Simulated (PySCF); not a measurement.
Magnetic shielding above rings: a mixed set.

NICS is the negative of the GIAO shielding at a point without a nucleus: at the ring centre (0) and 1 Å above and below it (1); zz is the component along the ring normal. Level: GIAO PBE0/pcSseg-1 (PySCF, non-relativistic, gas phase) on the GFN2-xTB geometries, one conformer each. Atom numbers follow the mapped SMILES.

Question: Order these rings by mean NICS(1)zz, lowest (most negative) first (ppm).
A. ring C3–C4–C5–C6–C10–C11–C12 in `[CH:1]#[C:2][c:3]1[cH:4][cH:5][c:6]2[cH:7][cH:8][cH:9][c:10]-2[cH:11][cH:12]1`
B. ring N4–N5–N6–C8–C9 in `[CH3:1][CH:2]([CH3:3])[n+:4]1[n:5][n:6]([CH3:7])[cH:8][c:9]1[F:10]` (charge +1)
C. ring Si5–O6–C7–C8–S9 in `[CH2:1]=[CH:2]/[CH:3]=[CH:4]/[Si@H:5]1[O:6][CH2:7][CH2:8][S:9]1`
D. ring C4–O5–C6–C7–Si8 in `[CH3:1][C:2](=[S:3])[C@@H:4]1[O:5][CH:6]=[CH:7][Si@H:8]1[CH3:9]`
E. ring C6–C7–C8 in `[CH3:1][CH:2]([CH3:3])[P@@H:4](=[O:5])[CH:6]1[CH2:7][CH2:8]1`
F. ring P2–C4–C5–C6–C7–C8 in `[CH3:1][P:2]1(=[O:3])[CH2:4][CH2:5][CH2:6][CH2:7][CH2:8]1`
G. ring Si3–C5–C6–C7 in `[CH:1]#[C:2][Si:3]1([CH3:4])[CH2:5][CH2:6][CH2:7]1`

Answer: B (-27.4), E (-24.7), A (-19.9), C (-4.9), D (-3.5), F (2.1), G (4.8).

| SMILES | ring | NICS(0) | NICS(1) | NICS(1)zz | HOMA | rms pucker (Å) | ring atoms with four or more neighbours |
| --- | --- | --- | --- | --- | --- | --- | --- |
| CC(C)[n+]1nn(C)cc1F | 5-membered ring with 3 N; formal bonds all aromatic | -15.0 | -11.7 | -27.4 | 0.98 | 0.00 | 0 |
| CC(C)[P@@H](=O)C1CC1 | 3-membered carbocycle; formal bonds all single | -45.4 | -9.1 | -24.7 | – | 0.00 | 3 |
| C#Cc1ccc2cccc-2cc1 | 7-membered carbocycle; formal bonds 6 aromatic, 1 single | -5.6 | -8.3 | -19.9 | 0.64 | 0.00 | 0 |
| C=C/C=C/[Si@H]1OCCS1 | 5-membered ring with O, S and Si; formal bonds all single | -8.5 | -4.0 | -4.9 | – | 0.17 | 3 |
| CC(=S)[C@@H]1OC=C[Si@H]1C | 5-membered ring with O and Si; formal bonds 1 double, 4 single | -4.0 | -2.9 | -3.5 | – | 0.02 | 2 |
| CP1(=O)CCCCC1 | 6-membered ring with P; formal bonds all single | -3.1 | -2.6 | 2.1 | – | 0.24 | 6 |
| C#C[Si]1(C)CCC1 | 4-membered ring with Si; formal bonds all single | 1.4 | -0.4 | 4.8 | – | 0.07 | 4 |

NICS(0) gives another order. The isotropic NICS(1) gives the same order. HOMA uses Krygowski's 1993 parameters; it is left out where a ring has a four-coordinate atom, a triple bond, no multiple bond or a kind of bond without parameters. NICS(1) and NICS(1)zz are means over the two faces.

Cost: 7 timed runs behind this (PBE0/pcSseg-1 NMR shielding; inputs of 17 to 21 atoms) needed 45 s to 3 min of wall time each (median 74 s), on one thread of various AMD EPYC, Arm Neoverse and Intel Xeon processors (where recorded). Some hosts were shared, so the times are rough.
